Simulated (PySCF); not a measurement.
C2H9AlO, neutral, multiplicity 1. Atoms are numbered in the order given.

```xyz
13

Al    -1.5450     0.0266     0.0000
H     -1.8757    -0.7118     1.3843
H     -1.8757    -0.7118    -1.3843
H     -1.6096     1.6335     0.0000
C      1.1595     0.0486    -1.1929
O      0.4415    -0.2261     0.0000
C      1.1595     0.0486     1.1929
H      1.4009     1.1222    -1.2603
H      0.5141    -0.2408    -2.0311
H      2.0853    -0.5470    -1.2113
H      2.0853    -0.5470     1.2113
H      1.4009     1.1222     1.2603
H      0.5141    -0.2408     2.0311
```

The structure is a stationary point at PBE0-D3(BJ)/def2-SVP.

Method: B3LYP/def2-TZVP (PySCF).

ESP charges are fitted to the potential on shells at 1.4 to 2.0 van der Waals radii. Atomic charges (e):

```tsv
atom	meta-Löwdin	ESP fit	IAO	Löwdin
Al1	0.32	0.64	0.50	-0.02
H2	-0.18	-0.30	-0.24	-0.13
H3	-0.18	-0.30	-0.24	-0.13
H4	-0.19	-0.30	-0.25	-0.14
C5	-0.11	-0.45	-0.20	-0.30
O6	-0.30	0.03	-0.32	0.28
C7	-0.11	-0.45	-0.20	-0.30
H8	0.12	0.18	0.14	0.12
H9	0.15	0.19	0.18	0.13
H10	0.12	0.19	0.15	0.11
H11	0.12	0.19	0.15	0.11
H12	0.12	0.18	0.14	0.12
H13	0.15	0.19	0.18	0.13
```
